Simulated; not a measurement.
A made-up structure of CH$_{4}$BNSi, closed shell:

```csv
atom,x (Å),y (Å),z (Å)
B1,-1.7231,0.3978,0.7390
Si2,0.0246,1.1667,-0.1222
C3,-0.1883,-0.2608,0.1108
N4,0.4977,-1.3933,-0.0889
H5,0.9951,2.0615,-0.6456
H6,-0.9819,1.8455,0.2663
H7,1.4110,-1.3836,-0.5058
H8,0.1222,-2.2889,0.1617
```

It is relaxed with PBE-D4/def2-SVP and then PBE0-D4/def2-TZVP. Atoms count as bonded within 1.22 times the sum of their covalent radii (H–H: 0.88 Å). The end point is not checked to be a true minimum.

**Question.** Does its bonding change? (Judge from chemistry; the calculation decides.)

**Answer.** Computed: Yes. Formed: B1–H6; broken: Si2–H6.

Where it ends: The first stage lowers the energy by 5.93 eV in 17 steps. It ends as CH₄BNSi ([NH2][C]1[BH][SiH]1):
| atom | x (Å) | y (Å) | z (Å) |
| --- | --- | --- | --- |
| B1 | -1.0743 | 0.7850 | 0.4087 |
| Si2 | 0.4153 | 1.5920 | -0.3349 |
| C3 | 0.0768 | -0.0998 | -0.0251 |
| N4 | 0.3702 | -1.4036 | -0.0349 |
| H5 | 1.5613 | 2.3422 | -0.9190 |
| H6 | -2.1565 | 0.7574 | 0.8967 |
| H7 | 1.2429 | -1.7436 | -0.3953 |
| H8 | -0.2786 | -2.0848 | 0.3191 |

Labels in which every atom is bracketed show which atoms are joined, not bond orders.

For scale, one of the runs: PBE0-D4/def2-TZVP relaxation, 154 basis functions, launched by `dft run in.yaml --threads 2 --pin off --events-out ev --progress --plain --max-ram 4352MiB`. Hardware: 2 CPU threads of an Arm Neoverse V1, shared host. Wall time about 21 s.
